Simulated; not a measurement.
Reaction (substitution at a C–C bond): `C[C@H]1N[Si@H]1C` + `[NH2][Zn][SH]` → `C[S][Zn][NH2]` + `C[SiH]1CN1`

Computed with an electronic-structure code on PBE0-D4/def2-TZVP structures; ΔE is electronic, products minus reactants. CBS: MP2 limit from def2 TZ/QZ plus the TZ coupled-cluster correction, frozen cores. Functionals use def2-TZVPP. B3LYP here is the variant with VWN-RPA as its local correlation; programs differ in this. Scalar relativity is left out up to krypton. One conformer a species, not always the lowest.

Task: Is it downhill or uphill in electronic energy at CCSD(T)/CBS, and by how much? (Best estimate.)

Result: The calculation gave: Uphill: ΔE = +0.41 eV.

Task: What do these levels give: r2SCAN-D4, PBE0-D4, B3LYP-D4, ωB97M-V, r2SCAN, PBE0, MP2/def2-TZVPP, SCS-MP2/def2-TZVPP, CCSD/def2-TZVPP, MP2/def2-QZVPP, MP2/CBS(def2), CCSD/CBS(def2)? (An estimate is asked.)

Result: the program gave: r2SCAN-D4 0.39, PBE0-D4 0.39, B3LYP-D4 0.38, ωB97M-V 0.40, r2SCAN 0.39, PBE0 0.38, MP2/def2-TZVPP 0.43, SCS-MP2/def2-TZVPP 0.41, CCSD/def2-TZVPP 0.43, MP2/def2-QZVPP 0.41, MP2/CBS(def2) 0.40, CCSD/CBS(def2) 0.41 eV.

Largest T1 diagnostic among the species: 0.015.

In def2-TZVPP, CCSD(T) changes the Hartree–Fock value by +0.04 eV (the triples alone add −0.00 eV) and MP2 changes it by +0.03 eV.

Wall-clock times of runs on species here (6 to 14 atoms): PBE0-D4/def2-TZVPP single point (4 runs), 1.4 to 3.6 s each; B97M-V/def2-TZVPP single point (3 runs), 4.3 to 11 s each; MP2/def2-QZVPP single point (2 runs), 26 to 31 s each; CCSD(T)/def2-TZVPP single point (2 runs), 4.1 to 6.5 min each. They ran on 2 to 4 threads of Arm Neoverse V1 or Arm Neoverse V2. The hosts were shared, and the program was a development build.
